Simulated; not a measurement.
`CN([SiH2]Cl)[SiH2]Cl`. The species carries charge 0 and has multiplicity 1. The geometry is a stationary point of PBE0-D4/def2-TZVP. It is one conformer, not always the lowest.

```xyz
13

C     0.047   -1.507    0.127
N    -0.042   -0.048    0.007
Si   -0.138    0.877    1.445
Cl    1.660    0.920    2.456
Si    0.077    0.629   -1.566
Cl   -1.580    0.145   -2.691
H    -0.527   -1.996   -0.664
H    -0.370   -1.838    1.082
H     1.083   -1.854    0.073
H    -0.490    2.268    1.097
H    -1.099    0.245    2.377
H     1.229    0.061   -2.302
H     0.149    2.099   -1.442
```

(1) What is the dipole moment at ωB97M-V/def2-TZVPP? (Estimate.)

(2) And with PBE, r2SCAN, B3LYP? (An estimate is asked.)

(3) Give the Mulliken charges with ωB97M-V, PBE, B3LYP in def2-TZVPP. (Best estimate.)

## Answers

(1) Computed: 0.84 D, with components (-0.05, -0.83, 0.11) D in this frame, pointing from negative to positive charge.

(2) The program gave: PBE 0.88 D, r2SCAN 0.88 D, B3LYP 0.83 D.

(3) Computed: 
```
atom  ωB97M-V    PBE  B3LYP
  C1    -0.27  -0.22  -0.22
  N2    -0.30  -0.16  -0.25
 Si3     0.35   0.37   0.45
 Cl4    -0.23  -0.23  -0.26
 Si5     0.35   0.37   0.46
 Cl6    -0.22  -0.23  -0.26
  H7     0.12   0.10   0.11
  H8     0.11   0.09   0.10
  H9     0.14   0.12   0.12
 H10    -0.01  -0.05  -0.06
 H11    -0.02  -0.06  -0.07
 H12    -0.02  -0.06  -0.07
 H13    -0.01  -0.05  -0.05
```

B3LYP here is the variant with VWN-RPA as its local correlation; programs differ in this.

Wall times of runs on this molecule (13 atoms): PBE0-D4/def2-TZVPP single point, 3 s; wB97M-V/def2-TZVPP single point, 3.9 s; PBE0-D4/def2-TZVP relaxation, 63 s. They ran on one NVIDIA H100 GPU, with 2 threads of AMD EPYC 7R13. The hosts and some GPUs were shared, so the times are rough. The program was a development build.
